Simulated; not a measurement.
Reactions of `B[SiH](C)CC`.

Gas-phase electronic energies from the program, PBE0-D4/def2-TZVP geometries. CBS: MP2 limit from def2 TZ/QZ plus the TZ coupled-cluster correction, frozen cores. This one scheme is used for every species. Functionals use def2-TZVPP. One conformer a species, not always the lowest.

```json
{"reaction": "`B[SiH](C)CC` + `OBB[SiH3]` → `B[SiH](C)B[SiH3]` + `CCBO`", "B2PLYP (kcal/mol)": "-3.7"}
{"reaction": "`B[SiH](C)CC` + H₂ → `B[SiH](C)C` + CH₄", "B2PLYP (kcal/mol)": "-20.6"}
{"reaction": "`B[SiH](C)CC` + `N=[CH][Al]([F])[SH]` → `[BH2][Al]([SH])[CH]=N` + `CC[SiH](C)F`", "B2PLYP (kcal/mol)": "11.6"}
{"reaction": "`B[SiH](C)CC` → `C[SiH2]B(C)C`", "B2PLYP (kcal/mol)": "-18.1"}
{"reaction": "`B[SiH](C)CC` → `CB[SiH2]CC`", "B2PLYP (kcal/mol)": "-3.2"}
{"reaction": "`B[SiH](C)CC` + `CF` → `B[SiH](C)CF` + `CC`", "B2PLYP (kcal/mol)": "0.7"}
{"reaction": "`B[SiH](C)CC` + H–F → `B[SiH](F)CC` + CH₄", "B2PLYP (kcal/mol)": "-36.8"}
{"reaction": "`B[SiH](C)CC` + H₂ → `B[SiH2]C` + `CC`", "B2PLYP (kcal/mol)": "-9.7"}
{"reaction": "`B[SiH](C)CC` + HCl → `B[SiH](C)Cl` + `CC`", "B2PLYP (kcal/mol)": "-28.6"}
{"reaction": "`B[SiH](C)CC` + `CC1CC1` → `BC1(C)CC1` + `CC[SiH2]C`", "B2PLYP (kcal/mol)": "-13.3"}
```

Question: Give the CCSD(T)/CBS values in the same order. (Best estimate.)

Answer: the program gave: -4.3, -18.7, 11.7, -17.3, -2.7, 1.9, -33.8, -7.1, -26.9, -13.0 kcal/mol.

Largest T1 diagnostic: 0.015, for `B[SiH](C)B[SiH3]`.

Wall-clock times of runs on species here (2 to 16 atoms): PBE0-D4/def2-TZVPP single point (23 runs), 0.05 to 5.5 s each; CCSD(T)/def2-TZVPP single point (23 runs), 0.1 s to 16 min each. They ran on 2 to 4 threads of various AMD EPYC, Arm Neoverse and Intel Xeon processors (where recorded). Some hosts were shared, and the program was a development build.
